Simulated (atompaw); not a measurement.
## PBE PAW (atompaw) dataset for potassium (K), scalar-relativistic all-electron reference.

- Element: K
- Generator: atompaw 4.2.0.5
- Type: PAW
- Functional: PBE
- Relativity: scalar-relativistic
- Frozen core: [Ar]
- Valence charge: 1
- Reference configuration: 3d0 4s0.5 4p0 (charge +0.5)
- Partial waves: 4s (bound): rc 3.00 bohr; 4s channel at 0.05 Ry: rc 3.00 bohr; 4p (bound, empty): rc 3.00 bohr; 4p channel at 2.45 Ry: rc 3.00 bohr; 3d (bound, empty): rc 3.00 bohr; 3d channel at 4 Ry: rc 3.00 bohr
- Local potential: ultrasoft scheme with l = 3 at 1 Ry, radius 2.35 bohr
- Core correction: smooth core density matched at 1.85 bohr
- Augmentation charge: sinc compensation charge, radius 2.70 bohr; PAW radius 3.00 bohr; waves and projectors: modrrkj vanderbiltortho

All-electron outer shells of the reference configuration (PBE, scalar-relativistic, ld1.x):

| shell | level (eV) | outermost node (bohr) | outermost maximum (bohr) |
| --- | --- | --- | --- |
| 3p | -21.62 | 0.45 | 1.15 |
| 4s | -4.28 | 1.58 | 3.78 |
| 4p | -2.39 | 1.85 | 5.11 |
| 3d | -1.53 | – | 2.98 |

Question: Does this generation succeed?

Answer: No. atompaw 4.2.0.5 stopped with "atompaw: The overlap operator has at least one negative eigenvalue!": the overlap operator built from these waves and projectors is not positive definite.

Time and hardware: the atompaw run behind this lasted 5.4 s of wall time on one thread (processor not recorded).
